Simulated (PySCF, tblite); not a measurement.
Isomers of C2H4SSi, one GFN2-xTB conformer each. Single-point energies are computed at PBE0/pcSseg-1 (PySCF, gas phase, no added dispersion term), electronic only.

Question: Rank them by PBE0/pcSseg-1 energy, lowest first (kcal/mol).
A. `[CH:1]#[C:2][SiH2:3][SH:4]` with C2–Si3–S4–H -59°
B. `[SiH3]C=C=S`

Answer: A (0.0), B (4.3).

As drawn, the lower has a C≡C bond and an S–H bond, which the higher lacks; the higher has cumulated double bonds, a C=S bond and a C=C bond outside aromatic rings, which the lower lacks. GFN2-xTB itself gives, in the same order: 0.0, 0.0. Both levels put the same isomer lowest.

Q: Which frontier levels, dipoles and rotational constants go with these structures?

A: 
| SMILES | HOMO (eV, PBE0/pcSseg-1) | LUMO (eV) | dipole (D) | A, B, C (MHz) |
| --- | --- | --- | --- | --- |
| C#C[SiH2]S | -7.44 | -0.62 | 1.78 | 10169, 2355, 1975 |
| [SiH3]C=C=S | -6.69 | -2.08 | 1.38 | 20366, 1770, 1659 |

Q: What happens when harmonic zero-point energies from GFN2-xTB frequencies are added?

A: 
```tsv
SMILES	ZPE (kcal/mol)	electronic (kcal/mol)	with ZPE (kcal/mol)
C#C[SiH2]S	27.3	0.0	0.0
[SiH3]C=C=S	27.5	4.3	4.5
```

The zero-point energies span 0.2 kcal/mol. The order is unchanged.

Wall times with 8 atoms in the input: PBE0/pcSseg-1 NMR shielding in PySCF (2 runs), 6 to 13 s each. They ran on one thread of Intel Xeon Platinum 8488C or Intel Xeon at 2.7 GHz. The hosts were shared, so the times are rough.
